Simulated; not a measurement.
Reaction (redistribution): `NC[SiH2]P` + `C#C[SiH2]S[SiH3]` → `C#C[SiH2]P` + `NC[SiH2]S[SiH3]`

Gas-phase electronic energies from the program, PBE0-D4/def2-TZVP geometries. CCSD(T)/CBS adds triple-zeta CCSD(T) − MP2 to the extrapolated MP2 energy (def2 sets, frozen cores). Functionals use def2-TZVPP. B3LYP here is the variant with VWN-RPA as its local correlation; programs differ in this. Each species was taken in one conformer, which may not be the lowest.

`NC[SiH2]P`:

```xyz
12

N     1.080    1.544   -0.241
C     0.709    0.607    0.809
Si   -0.917   -0.246    0.390
P    -0.672   -1.270   -1.611
H     1.965    1.992   -0.041
H     1.175    1.076   -1.134
H     1.466   -0.161    1.042
H     0.542    1.162    1.740
H    -2.010    0.751    0.239
H    -1.272   -1.200    1.478
H    -0.083   -2.439   -1.060
H    -1.983   -1.814   -1.611
```

`C#C[SiH2]S[SiH3]`:

```xyz
11

C     1.001    2.257   -0.479
C     1.109    1.058   -0.555
Si    1.216   -0.759   -0.643
S     0.270   -1.655    1.042
Si   -1.601   -0.621    0.908
H     0.911    3.317   -0.414
H     0.573   -1.194   -1.905
H     2.634   -1.185   -0.607
H    -1.530    0.712    1.553
H    -2.592   -1.467    1.617
H    -1.990   -0.461   -0.517
```

`C#C[SiH2]P`:

Cartesian coordinates in Å:
```
C 1.852 1.217 -1.245
C 0.888 0.566 -0.925
Si -0.556 -0.409 -0.391
P -0.282 -0.909 1.789
H 2.703 1.791 -1.532
H -0.599 -1.679 -1.159
H -1.786 0.373 -0.674
H -0.596 0.411 2.212
H -1.624 -1.361 1.926
```

`NC[SiH2]S[SiH3]`:

Cartesian coordinates in Å:
```
N 2.340 0.273 -0.525
C 1.281 -0.729 -0.637
Si -0.397 -0.024 -1.128
S -0.944 1.546 0.231
Si -1.813 0.305 1.735
H 2.507 0.719 -1.419
H 2.061 1.005 0.118
H 1.582 -1.489 -1.367
H 1.192 -1.259 0.316
H -1.476 -1.054 -1.147
H -0.298 0.627 -2.462
H -1.970 1.143 2.948
H -0.930 -0.852 2.037
H -3.136 -0.210 1.301
```

| level | ΔE (kcal/mol) | difference from CCSD(T)/CBS |
| --- | --- | --- |
| PBE-D4 | -1.4 | -1.0 |
| r2SCAN-D4 | -1.1 | -0.7 |
| PBE0-D4 | -0.9 | -0.5 |
| B3LYP-D4 | -0.8 | -0.4 |
| ωB97X-V | -0.5 | -0.1 |
| ωB97M-V | -0.6 | -0.2 |
| B2PLYP | -0.7 | -0.3 |
| PBE | -1.6 | -1.2 |
| r2SCAN | -1.1 | -0.7 |
| PBE0 | -1.0 | -0.6 |
| B3LYP | -1.1 | -0.7 |
| HF/def2-TZVPP | -0.2 | 0.2 |
| MP2/def2-TZVPP | -0.2 | 0.2 |
| SCS-MP2/def2-TZVPP | -0.2 | 0.2 |
| CCSD/def2-TZVPP | -0.4 | 0.0 |
| CCSD(T)/def2-TZVPP | -0.5 | -0.1 |
| HF/def2-QZVPP | -0.1 | 0.3 |
| MP2/def2-QZVPP | -0.1 | 0.3 |
| SCS-MP2/def2-QZVPP | -0.1 | 0.3 |
| HF/CBS(def2) | -0.1 | 0.3 |
| MP2/CBS(def2) | -0.1 | 0.3 |
| CCSD/CBS(def2) | -0.3 | 0.1 |
| CCSD(T)/CBS | -0.4 | 0 |

Largest T1 diagnostic among the species: 0.014.

CCSD(T)/CBS has its own doubt, a few kJ/mol and more with outer-core shells, so smaller differences from it don't rank the levels.

Wall times of runs on species here (9 to 14 atoms): PBE-D4/def2-TZVPP single point (4 runs), 2 to 3.5 s each on 2 to 4 threads, plus one NVIDIA H100 GPU for one of the runs; B3LYP-D4/def2-TZVPP single point (4 runs), 2.3 to 6.5 s each on 2 to 4 threads, plus one NVIDIA H100 GPU for one of the runs; wB97X-V/def2-TZVPP single point (4 runs), 2.7 to 10 s each on 2 to 4 threads, plus one NVIDIA H100 GPU for one of the runs; B97M-V/def2-TZVPP single point, 15 s on 2 threads; PBE0-D4/def2-TZVP relaxation (4 runs), 21 to 42 s each on 2 to 4 threads, plus one NVIDIA H100 GPU for one of the runs; PBE0-D4/def2-TZVP vibrational analysis, 2.7 min on 2 threads. They ran on various AMD EPYC and Arm Neoverse processors. The hosts and some GPUs were shared, and the program was a development build.
